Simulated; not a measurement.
Values are calculated unless marked as measured or tabulated.
Exchange energies: the exact (Fock) value of the Kohn-Sham orbitals and density-functional approximations, as 100 (|E| - |E exact|)/|E exact|, negative where the magnitude is too small. Species: Rb [Kr] 5s1; Mn2+ [Ar] 3d5; Cu [Ar] 3d10 4s1; Hs+ [Rn] 5f14 6d5 7s2. Level of theory: non-relativistic Kohn-Sham, exchange-only LDA, spin-polarised, spherical densities, point nucleus (a radial shooting solver on a logarithmic mesh with Libxc functionals). Every spin shell is full or empty, so the densities are truly spherical. Functionals are evaluated on that one density, not self-consistently.

exact (hartree): Rb -97.6816; Mn2+ -50.5170; Cu -65.4144; Hs+ -560.906
LDA: Rb -5.46; Mn2+ -6.52; Cu -5.59; Hs+ -3.32
PBEsol: Rb -2.49; Mn2+ -2.85; Cu -2.24; Hs+ -1.59
revPBE: Rb -0.22; Mn2+ -0.08; Cu +0.31; Hs+ -0.27
RPBE: Rb -0.16; Mn2+ +0.02; Cu +0.40; Hs+ -0.24
PW91: Rb +0.03; Mn2+ +0.07; Cu +0.53; Hs+ +0.03
OPTX: Rb +0.91; Mn2+ +0.58; Cu +1.14; Hs+ +2.24
WC: Rb -0.94; Mn2+ -1.12; Cu -0.57; Hs+ -0.55
SOGGA: Rb -2.51; Mn2+ -2.88; Cu -2.26; Hs+ -1.60
TPSS: Rb -0.11; Mn2+ +0.18; Cu +0.49; Hs+ -0.50
revTPSS: Rb -0.81; Mn2+ -0.55; Cu -0.26; Hs+ -0.88
r2SCAN: Rb -0.02; Mn2+ +0.08; Cu +0.36; Hs+ -0.25
MS2: Rb -0.44; Mn2+ -0.11; Cu +0.10; Hs+ -0.69
TASK: Rb -2.41; Mn2+ -2.68; Cu -2.38; Hs+ -1.62

Timing: 4 timed runs behind this needed 0.16 to 0.36 s of wall time each, on one thread (processor not recorded).
